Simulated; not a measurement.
Task: All-electron atom: neutral darmstadtium in [Rn] 5f14 6d8.5 7s1.5 (fractional occupations, a model configuration). Method: scalar-relativistic Kohn-Sham, LDA (Slater exchange, Perdew-Zunger correlation), spin-polarised, spherical densities, finite nucleus; open shells are filled with parallel spins first (spin-orbit coupling, left out, can overturn this in heavy ions); Fermi nuclear charge, rms radius 6.05 fm (estimated from 0.836 A^(1/3) + 0.57 fm); computed with a radial shooting solver on a logarithmic mesh with Libxc functionals. Some entries of the table are withheld. Estimate them.

orbital  occ.  eigenvalue (hartree)  <r> (bohr)
1s up       1             -6717.327     0.01016
1s down     1             -6717.327     0.01016
2s up       1             -1355.045     0.04265
2s down     1             -1355.044     0.04265
2p up       3             -1032.055     0.04256
2p down     3             -1032.053     0.04256
3s up       1             -361.0905      0.1111
3s down     1             -361.0896      0.1111
3p up       3             -274.6796      0.1202
3p down     3             -274.6786      0.1202
3d up       5             -220.0124      0.1107
3d down     5             -220.0110      0.1107
4s up       1             -101.8049      0.2372
4s down     1             -101.8033      0.2372
4p up       3             -73.81704      0.2649
4p down     3             -73.81547      0.2649
4d up       5             -53.01892      0.2735
4d down     5             -53.01714      0.2735
4f up       7             -33.39427      0.2602
4f down     7             -33.39258      0.2602
5s up       1             -25.74471      0.4696
5s down     1             -25.74141      0.4696
5p up       3             -16.45431      0.5418
5p down     3             -16.45107      0.5417
5d up       5              -8.95138      0.6138
5d down     5              -8.94770      0.6137
6s up       1              -4.38861      0.9745
6s down     1              -4.37546      0.9733
5f up       7              -2.08298      0.7525
5f down     7              -2.07623      0.7514
6p up       3              -1.98329       1.228
6p down     3              -1.96066       1.226
7s up       1              -0.32378         (1)
7s down   0.5              -0.29776         (2)
6d up       5                   (3)       1.913
6d down   3.5                   (4)       1.928

Result: 
(1) 7s up <r> (bohr): 2.609
(2) 7s down <r> (bohr): 2.647
(3) 6d up eigenvalue (hartree): -0.24848
(4) 6d down eigenvalue (hartree): -0.21876

Timing: the calculation behind this needed 0.39 s on one thread (processor not recorded).
